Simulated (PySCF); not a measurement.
# Computed properties of In(Cl)2(Me)(NH3) (CH6Cl2InN), SMILES N.[CH3][In]([Cl])[Cl] (of its parts, which are bonded in the computed structure), neutral, multiplicity 1

In(Cl)2(Me)(NH3) (CH₆Cl₂InN), SMILES N.[CH3][In]([Cl])[Cl] (of its parts, which are bonded in the computed structure), neutral, multiplicity 1. Coordinates come from a B3LYP-D3(BJ)/def2-SVP optimisation. The structure was generated by enumeration; whether it is a known compound was not checked. The def2 effective core potentials stand for the cores of In; spin–orbit coupling is left out. Other conformers were not sampled. All values are computed for the isolated molecule unless a solvent is named; none is compared with measurement here.

**Structure.** The optimised structure has Cs symmetry. All 27 harmonic modes at B3LYP-D3(BJ)/def2-SVP (PySCF) are real, so it is a minimum.

**Vibrations.** The strongest infrared lines (harmonic, unscaled, degenerate partners summed) lie at 1143 cm⁻¹ (193 km/mol, H 83 %, N 17 %), 735 cm⁻¹ (59 km/mol, H 84 %, C 15 %), 343 cm⁻¹ (54 km/mol, Cl 73 %, In 25 %). The softest mode is at 49 cm⁻¹ and the zero-point energy is 47.4 kcal/mol.

**Electronic structure.** CAM-B3LYP/def2-TZVP (PySCF) places the frontier levels at -9.21 and 0.01 eV, a gap of 9.22 eV, and gives a dipole moment of 5.95 D and a mean polarisability of 83.3 bohr³. PBE/def2-TZVP (PySCF) at the same geometry gives -6.63 and -1.77 eV, so its gap is 4.36 eV narrower. An orbital gap is neither the optical nor the fundamental gap.

**Excitations.** TDDFT-CAM-B3LYP/def2-SVPD (PySCF) has S1 at 6.17 eV (201 nm, f = 0.049, weak); the most intense of the 10 singlets computed lies at 6.19 eV (f = 0.22). T1 (TDA) is at 5.30 eV. TDDFT-PBE/def2-SVPD (PySCF) puts S1 at 4.99 eV. No vertical singlet excitation falls in the visible range (under 3.1 eV).
